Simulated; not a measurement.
Species: Zr4+. Configuration: [Ar] 3d10 4s2 4p5.5 4d0.5 (fractional occupations, a model configuration). Calculated with a radial shooting solver on a logarithmic mesh with Libxc functionals: scalar-relativistic Kohn-Sham, r2SCAN, spin-polarised, spherical densities, finite nucleus; open shells are filled with parallel spins first (spin-orbit coupling, left out, can overturn this in heavy ions); meta-GGA in the generalised Kohn-Sham scheme; Fermi nuclear charge, rms radius 4.2694 fm.

Local quantities along the radius. ELF = 1/(1 + alpha^2) is the electron localisation function; alpha = (tau - tau_W)/tau_unif compares the Pauli kinetic energy density with that of the uniform gas (summed over spins); -r V(r) is the screened charge that the Kohn-Sham potential of spin up presents (atomic units); s = |grad rho|/(2 (3 pi^2)^(1/3) rho^(4/3)) is the reduced gradient; r v_xc is r times the local exchange-correlation potential of spin up (hartree bohr, multiplicative part alone). tau is taken from the large components.

r (bohr)    ELF    alpha  -r V(r)       s    r v_xc
0.003362  0.999  0.02348    39.45  0.4950   -0.1694
0.004449  0.999  0.02608    39.26  0.4828   -0.2064
0.005886  0.999  0.03034    39.01  0.4811   -0.2520
0.007788  0.999  0.03738    38.67  0.4899   -0.3067
0.01031   0.998  0.04954    38.24  0.5104   -0.3704
0.01363   0.995  0.07206    37.68  0.5448   -0.4418
0.01804   0.986   0.1177    36.96  0.5959   -0.5193
0.02387   0.954   0.2205    36.08  0.6637   -0.6027
0.03158   0.820   0.4686    34.96  0.7311   -0.6660
0.04179   0.499    1.002    33.45  0.7242   -0.5709
0.05529   0.305    1.509    31.81  0.5310   -0.6402
0.07316   0.430    1.152    29.89  0.3122   -0.7598
0.0968    0.698   0.6571    27.73  0.3129   -0.9840
0.1281    0.773   0.5424    25.17  0.4512    -1.062
0.1695    0.550   0.9051    22.29  0.5903   -0.9966
0.2242    0.270    1.643    19.28  0.4268   -0.9649
0.2967    0.506   0.9871    16.38  0.2036    -1.233
0.3925    0.766   0.5533    13.50  0.3427    -1.422
0.5194    0.714   0.6323    10.92  0.6136    -1.358
0.6872    0.300    1.527    8.635  0.8331   -0.9339
0.9093    0.288    1.571    7.275  0.4531    -1.067
1.203     0.778   0.5335    6.208  0.5134    -1.186
1.592     0.788   0.5190    5.460  0.9910    -1.141
2.106     0.406    1.210    4.614   2.039   -0.5530
2.787     0.034    5.333    4.356   4.748   -0.3499
3.687     0.001    30.70    4.186   12.56   -0.1851
4.879     0.000    209.4    4.060   42.04  -0.06032

On this mesh the ELF has minima near r = 0.055, 0.22, 0.79 bohr, which separate the shells, and maxima near 0.13 (0.77), 0.45 (0.78), 1.4 (0.83).

Time and hardware: the run behind this took 0.24 s on one thread (processor not recorded).
